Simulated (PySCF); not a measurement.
`O=c1c(F)c1I`, C₃FIO: shieldings with and without spin–orbit coupling

Cartesian coordinates in Å; atom numbers follow the order of the lines, from 1:
```xyz
6

O    -0.8185   -2.0075    0.1224
C    -0.3082   -0.9347    0.0874
C     0.7624   -0.0087    0.3428
F     1.9370    0.3030    0.7901
C    -0.3226    0.4829   -0.2702
I    -1.2226    2.1348   -1.1016
```

Level of theory for the GIAO shieldings: PBE0/pcJ-1 (dyall-v2z on I), isolated molecule, Gaussian nuclear model, PBE0-D3(BJ)/def2-SVP geometry (PySCF 2.14 with density-fitted X2C routines).

Isotropic shieldings, without relativity:
| atoms | σ (ppm) |
| --- | --- |
| I6 | 3446 |
| F4 | 235.1 |
| O1 | 18.1 |
| C2 | 39.7 |
| C3 | 3.2 |
| C5 | 61.8 |

**Question.** Give the shieldings of the two-component calculation and the changes.

**Answer.** 
```tsv
atoms	place against the nearest atom past Zn	scalar change	spin change	σ, full (ppm)
I6	itself	-135	+1371	4681
F4	3 bonds away	+0.2	+5.5	240.8
O1	3 bonds away	+1.1	+3.3	22.5
C2	2 bonds away	-0.4	+2.4	41.7
C3	2 bonds away	+0.7	+0.7	4.5
C5	bonded	-2.7	+55.0	114.1
```

Scalar change: spin-free X2C less non-relativistic. Spin change: spin–orbit X2C less spin-free X2C; at a heavy nucleus it also holds the spin-dependent field terms, which shield all compounds of the element alike (a few ppm at F already). Among H and C the largest spin change is at C5 (bonded): shielded by 55.0 ppm, so its chemical shift falls against a spin-free estimate.

**Question.** How much does spin–orbit coupling lower the total energy, and what happens to the HOMO–LUMO gap?

**Answer.** With screened-nuclear spin–orbit coupling the energy falls by 33.6 eV, nearly all of it in the cores of the heavy atoms; the gap goes from 6.10 to 6.03 eV.

Cost: 3 timed runs behind this (PBE0/pcJ-1 I:dyall-v2z NMR shielding; inputs of 6 atoms) needed 45 s to 2.4 min of wall time each, on one thread of Intel Xeon Platinum 8488C. The hosts were shared with other jobs, which can slow a run.
